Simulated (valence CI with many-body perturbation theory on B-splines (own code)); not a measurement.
Mt¹⁰⁴⁺: calculated level list

Method: valence CI with perturbative core correlation (CI+MBPT): three valence electrons over a frozen Dirac-Fock core [He], a basis of 11 s, 11 p, 10 d, 8 f, 5 g, 2 h functions for each j, with the one-electron correlation potential Σ1 (screened to all orders), the two-electron term Σ2, the three-electron term Σ3, Breit, model QED; selected single and double excitations, second order for the rest, scaled by the run's own slope (own B-spline code, finite nucleus).

No measured spectrum was set against this ion. As an estimate, large intervals hold to a few tenths of a per cent, small ones and those within an open d or f shell to about a per cent.

Levels 91 to 135 of 197, with energies above the lowest level, (2s^2 2p1/2) J=1/2. "Leading %" is the weight of the configuration and term that name the level; weights of strongly mixed levels are sums over their largest components and can fall short. In the jj column 3d3/2^4 stands for four electrons in 3d with j = 3/2.

| No. | Configuration | Term | J | E (eV) | Leading % | g | Second component | Leading jj |
| --- | --- | --- | --- | --- | --- | --- | --- | --- |
| 91 | 2s.2p.4f | 4F | 7/2 | 40188 | 26 | 1.134 | 25 % 2s.2p.4f 4D | 2s 2p1/2 4f7/2 (100 %) |
| 92 | 2s.2p.4f | 2G | 9/2 | 40226 | 44 | 1.143 | 31 % 2s.2p.4f 4G | 2s 2p1/2 4f7/2 (100 %) |
| 93 | 2s.2p.4f | 2F | 7/2 | 40228 | 31 | 1.120 | 30 % 2s.2p.4f 4D | 2s 2p1/2 4f7/2 (100 %) |
| 94 | 2s.2p.4f | 2D | 5/2 | 40229 | 42 | 1.100 | 26 % 2s.2p.4f 2F | 2s 2p1/2 4f7/2 (100 %) |
| 95 | 2p2.4p | 2P° | 3/2 | 40326 | 37 | 1.313 | 18 % 2p2.4p 4D° | 2p1/2^2 4p3/2 (98 %) |
| 96 | 2p2.4d | 2D | 3/2 | 40351 | 44 | 0.779 | 31 % 2p2.4d 4F | 2p1/2^2 4d3/2 (98 %) |
| 97 | 2p2.4d | 2D | 5/2 | 40617 | 38 | 1.181 | 17 % 2p2.4d 4D | 2p1/2^2 4d5/2 (98 %) |
| 98 | 2p2.4f | 2F° | 5/2 | 40624 | 43 | 0.837 | 28 % 2p2.4f 4G° | 2p1/2^2 4f5/2 (98 %) |
| 99 | 2p2.4f | 2F° | 7/2 | 40745 | 39 | 1.124 | 16 % 2p2.4f 2G° | 2p1/2^2 4f7/2 (98 %) |
| 100 | 2s.2p.3p | 4D | 7/2 | 41834 | 100 | 1.359 |  | 2s 2p3/2 3p3/2 (100 %) |
| 101 | 2s.2p.3p | 2P | 3/2 | 41856 | 55 | 1.425 | 32 % 2s.2p.3p 4S | 2s 2p3/2 3p3/2 (100 %) |
| 102 | 2s.2p.3p | 4P | 5/2 | 41888 | 54 | 1.350 | 42 % 2s.2p.3p 2D | 2s 2p3/2 3p3/2 (100 %) |
| 103 | 2s.2p.3p | 2S | 1/2 | 41899 | 47 | 1.269 | 39 % 2s.2p.3p 2P | 2s 2p3/2 3p3/2 (100 %) |
| 104 | 2s.2p.3d | 4D° | 5/2 | 41949 | 43 | 1.170 | 23 % 2s.2p.3d 2D° | 2s 2p3/2 3d3/2 (100 %) |
| 105 | 2s.2p.3d | 2F° | 7/2 | 41958 | 50 | 1.136 | 42 % 2s.2p.3d 4F° | 2s 2p3/2 3d3/2 (100 %) |
| 106 | 2s.2p.3d | 4D° | 3/2 | 41963 | 43 | 1.262 | 39 % 2s.2p.3d 4P° | 2s 2p3/2 3d3/2 (100 %) |
| 107 | 2s.2p.3d | 4P° | 1/2 | 41978 | 80 | 2.016 | 17 % 2s.2p.3d 4D° | 2s 2p3/2 3d3/2 (100 %) |
| 108 | 2s.2p.3p | 2D | 5/2 | 42011 | 70 | 1.228 | 18 % 2s.2p.3p 4D | 2s 2p3/2 3p3/2 (100 %) |
| 109 | 2s.2p.3p | 2P | 3/2 | 42045 | 56 | 1.201 | 29 % 2s.2p.3p 2D | 2s 2p3/2 3p3/2 (100 %) |
| 110 | 2s.2p.3p | 2S | 1/2 | 42053 | 58 | 1.684 | 20 % 2s.2p.3p 2P | 2s 2p3/2 3p3/2 (100 %) |
| 111 | 2s.2p.3d | 2D° | 3/2 | 42114 | 61 | 0.867 | 13 % 2s.2p.3d 4F° | 2s 2p3/2 3d3/2 (99 %) |
| 112 | 2s.2p.3d | 2F° | 5/2 | 42117 | 67 | 0.894 | 17 % 2s.2p.3d 4F° | 2s 2p3/2 3d3/2 (100 %) |
| 113 | 2s.2p.3d | 2P° | 1/2 | 42136 | 72 | 0.592 | 23 % 2s.2p.3d 4D° | 2s 2p3/2 3d3/2 (100 %) |
| 114 | 2p2.3p | 4D° | 5/2 | 42318 | 50 | 1.378 | 36 % 2p2.3p 4P° | 2p1/2 2p3/2 3p3/2 (100 %) |
| 115 | 2p2.3p | 2P° | 1/2 | 42323 | 38 | 1.530 | 29 % 2p2.3p 4P° | 2p1/2 2p3/2 3p3/2 (100 %) |
| 116 | 2p2.3p | 2F° | 7/2 | 42324 | 66 | 1.169 | 34 % 2p2.3p 4D° | 2p1/2 2p3/2 3p3/2 (100 %) |
| 117 | 2p2.3p | 2D° | 3/2 | 42325 | 51 | 1.036 | 21 % 2p2.3p 2P° | 2p1/2 2p3/2 3p3/2 (99 %) |
| 118 | 2p2.3p | 4S° | 3/2 | 42375 | 36 | 1.413 | 18 % 2p2.3p 2D° | 2p1/2 2p3/2 3p3/2 (100 %) |
| 119 | 2p2.3p | 2D° | 5/2 | 42378 | 68 | 1.126 | 14 % 2p2.3p 2F° | 2p1/2 2p3/2 3p3/2 (99 %) |
| 120 | 2p2.3d | 4F | 5/2 | 42410 | 47 | 0.907 | 43 % 2p2.3d 2F | 2p1/2 2p3/2 3d3/2 (100 %) |
| 121 | 2p2.3d | 4F | 3/2 | 42415 | 43 | 0.906 | 25 % 2p2.3d 2P | 2p1/2 2p3/2 3d3/2 (100 %) |
| 122 | 2p2.3d | 2G | 7/2 | 42422 | 59 | 0.944 | 25 % 2p2.3d 2F | 2p1/2 2p3/2 3d3/2 (100 %) |
| 123 | 2p2.3p | 2P° | 1/2 | 42427 | 87 | 0.531 | 8 % 2p2.3p 4D° | 2p1/2 2p3/2 3p3/2 (99 %) |
| 124 | 2s2.5s | 2S | 1/2 | 42428 | 98 | 1.983 |  | 2s^2 5s (98 %) |
| 125 | 2p2.3d | 4D | 1/2 | 42431 | 74 | 0.354 | 17 % 2p2.3d 2P | 2p1/2 2p3/2 3d3/2 (100 %) |
| 126 | 2p2.3d | 2D | 5/2 | 42444 | 39 | 1.081 | 26 % 2p2.3d 2F | 2p1/2 2p3/2 3d3/2 (100 %) |
| 127 | 2p2.3d | 2D | 3/2 | 42450 | 48 | 1.042 | 19 % 2p2.3d 2P | 2p1/2 2p3/2 3d3/2 (100 %) |
| 128 | 2s2.5p | 2P° | 1/2 | 42455 | 98 | 0.648 |  | 2s^2 5p1/2 (98 %) |
| 129 | 2p2.3d | 2P | 1/2 | 42470 | 40 | 1.357 | 27 % 2p2.3d 2S | 2p1/2 2p3/2 3d3/2 (100 %) |
| 130 | 2s.2p.3d | 4F° | 9/2 | 42537 | 100 | 1.273 |  | 2s 2p3/2 3d5/2 (100 %) |
| 131 | 2s.2p.3d | 2D° | 5/2 | 42578 | 41 | 1.273 | 33 % 2s.2p.3d 4P° | 2s 2p3/2 3d5/2 (100 %) |
| 132 | 2s.2p.3d | 4D° | 7/2 | 42582 | 57 | 1.256 | 34 % 2s.2p.3d 2F° | 2s 2p3/2 3d5/2 (100 %) |
| 133 | 2s.2p.3d | 2D° | 3/2 | 42600 | 39 | 1.161 | 33 % 2s.2p.3d 2P° | 2s 2p3/2 3d5/2 (100 %) |
| 134 | 2s.2p.3d | 2P° | 1/2 | 42632 | 81 | 0.834 | 10 % 2s.2p.3d 4D° | 2s 2p3/2 3d5/2 (99 %) |
| 135 | 2s.2p.3d | 2F° | 7/2 | 42718 | 72 | 1.148 | 15 % 2s.2p.3d 4F° | 2s 2p3/2 3d5/2 (100 %) |

Where two levels of one J and parity lie close, their mixing, g and order are uncertain.

The run behind this took 42 s (wall time) on one thread of AMD EPYC 9R45 (Zen 5). The host was shared with other jobs, which can slow a run.
